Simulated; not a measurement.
The numbers below are computed, except where a source is named.
Exchange energies: the exact (Fock) value of the Kohn-Sham orbitals and density-functional approximations, as 100 (|E| - |E exact|)/|E exact|, negative where the magnitude is too small. Species: Re [Xe] 4f14 5d5 6s2; Pb4+ [Xe] 4f14 5d10; C3+ [He] 2s1; Se+ [Ar] 3d10 4s2 4p3. Level of theory: non-relativistic Kohn-Sham, exchange-only LDA, spin-polarised, spherical densities, point nucleus (a radial shooting solver on a logarithmic mesh with Libxc functionals). Every spin shell is full or empty, so the densities are truly spherical. Functionals are evaluated on that one density, not self-consistently.

functional,Re,Pb4+,C3+,Se+
exact (hartree),-309.740,-358.006,-3.91469,-85.0904
LDA,-3.81,-3.79,-13.31,-5.58
B88,+0.19,+0.04,-0.30,+0.16
WC,-0.52,-0.64,-3.31,-0.90
SOGGA,-1.74,-1.81,-5.77,-2.50
B86b,+0.12,-0.03,-0.38,+0.17
APBE,+0.38,+0.21,+0.28,+0.54
TPSS,-0.30,-0.45,+0.37,+0.01
SCAN,+0.15,+0.04,-0.10,+0.31
Tao-Mo,-0.73,-0.85,+0.50,-0.56
TASK,-1.81,-1.79,-1.52,-2.42

Timing: 4 timed runs behind this needed 0.05 to 0.23 s of wall time each, on one thread (processor not recorded).
